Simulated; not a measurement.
Species: Pt phthalocyanine, charge 0, multiplicity 1, gas phase. Level: PBE-D3(BJ)/def2-SVP. The multiplicity was assumed; other spin states weren't computed. def2 core potentials replace the inner electrons of Pt. The geometry has D4h symmetry (within 0.05 Å) and had no frequency check at the DFT level, so a distortion to lower symmetry isn't ruled out. 1 Ha = 27.2114 eV.

| state (all at the geometry of the parent) | total energy (Ha) |
|---|---|
| parent, N electrons | -1783.63020 |
| N − 1 electrons | -1783.39352 |
| N + 1 electrons | -1783.70148 |

The Kohn–Sham HOMO–LUMO gap of the parent is 1.57 eV, and the atom farthest from the centroid lies 7.7 Å from it.

Task: Work out the vertical ionisation energy, the vertical electron affinity and the fundamental gap. Read what the fundamental gap exceeds the Kohn–Sham gap by as a charging energy e²/C, and give C and the radius of a conducting sphere of that capacitance.

Result: IE = E(N − 1) − E(N) = 0.23668 Ha = 6.44 eV. EA = E(N) − E(N + 1) = 0.07128 Ha = 1.94 eV. Both are measured against an electron at rest far away. Fundamental gap IE − EA = 4.50 eV. The basis has no diffuse functions, which puts the anion too high, so the affinity is too small and the gap too large. Charging energy U = 4.50 − 1.57 = 2.93 eV. C = e²/U = 0.1602 aF·eV / 2.93 eV = 0.055 aF. A sphere has C = 4πε₀R, so R = 14.40 eV·Å / U = 4.9 Å, against 7.7 Å to the farthest nucleus. The reading is a model: it holds as far as a semilocal functional adds the electron as a classical charge, and a dielectric around the species lowers U.
